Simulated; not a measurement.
Results of a calculation; reference values are marked as such.
Trend from Mg3+ to Ra3+: ionisation energy by Delta-SCF between NIST ground configurations, and size. Level of theory: scalar-relativistic Kohn-Sham, PBE, spin-polarised, spherical densities, point nucleus; open shells are filled with parallel spins first (spin-orbit coupling, left out, can overturn this in heavy ions) (a radial shooting solver on a logarithmic mesh with Libxc functionals).

| species | configuration | configuration of the ion | IE (eV) | NIST (eV) | kind | outermost | <r> outermost (bohr) | r at 0.001 e/bohr^3 (bohr) |
|---|---|---|---|---|---|---|---|---|
| Mg3+ | [He] 2s2 2p5 | [He] 2s2 2p4 | 109.70 | 109.27 | semi-emp. | 2s | 0.674 | 2.04 |
| Ca3+ | [Ne] 3s2 3p5 | [Ne] 3s2 3p4 | 67.197 | 67.273 | semi-emp. | 3p | 1.21 | 2.81 |
| Sr3+ | [Ar] 3d10 4s2 4p5 | [Ar] 3d10 4s2 4p4 | 56.353 | 56.280 | semi-emp. | 4p | 1.49 | 3.15 |
| Ba3+ | [Kr] 4d10 5s2 5p5 | [Kr] 4d10 5s2 5p4 | 47.235 | 47.0 | semi-emp. | 5p | 1.83 | 3.56 |
| Ra3+ | [Hg] 6p5 | [Hg] 6p4 | 43.735 | 41 | theory | 6p | 2.00 | 3.73 |

Reference values: NIST Atomic Spectra Database (exp. = measured, semi-emp. = semi-empirical, theory = theoretical value adopted there). Open shells are spherical and high-spin; term and fine-structure splittings are not resolved. Spin-orbit splitting is averaged out at the scalar-relativistic level.

Cost: 10 timed runs behind this needed 0.11 to 0.44 s of wall time each (median 0.23 s), on one thread (processor not recorded).
